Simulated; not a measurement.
A geometry optimisation was started from the structure below. CH7FSi2, drawn as FC[SiH2][SiH3].

```xyz
11

C     -1.6257    -0.3936    -0.0593
Si    -0.2247     0.8129     0.1984
Si     1.7233    -0.2235    -0.1457
F     -1.5145    -1.4309     0.8465
H     -2.5932     0.1272     0.0924
H     -1.5806    -0.7971    -1.0917
H     -0.3587     1.9273    -0.7512
H     -0.2694     1.3303     1.5739
H      1.8548    -1.3393     0.8027
H      2.8263     0.7278     0.0552
H      1.7623    -0.7413    -1.5213
```
Charge 0, spin multiplicity 1.

Method: PBE0/def2-TZVP, restricted as run.

After 12 energy evaluations the energy has fallen by 0.134 eV and the intended bonds are there. The end point (C1): minimum.

Final geometry:
```xyz
11

C     -1.6943    -0.3712    -0.0737
Si    -0.2414     0.8232     0.2126
Si     1.8130    -0.2481    -0.1274
F     -1.5527    -1.5078     0.7159
H     -2.6500     0.1001     0.1782
H     -1.7422    -0.6874    -1.1209
H     -0.4072     1.9460    -0.7543
H     -0.3186     1.3759     1.5923
H      2.0231    -1.3188     0.8813
H      2.9201     0.7398    -0.0168
H      1.8501    -0.8517    -1.4873
```

Another start of this set ends 2.44 eV lower at this level (F[SiH2]C[SiH3]; Cs). Bonds are judged by distance (1.2 times the sum of covalent radii, 1.32 for bridging hydrogen, 1.5 where pieces are held stiffly; atoms across a flat four-ring of two O, N, S or halogen bridges, and doubly bridged s-block atoms, are not joined).
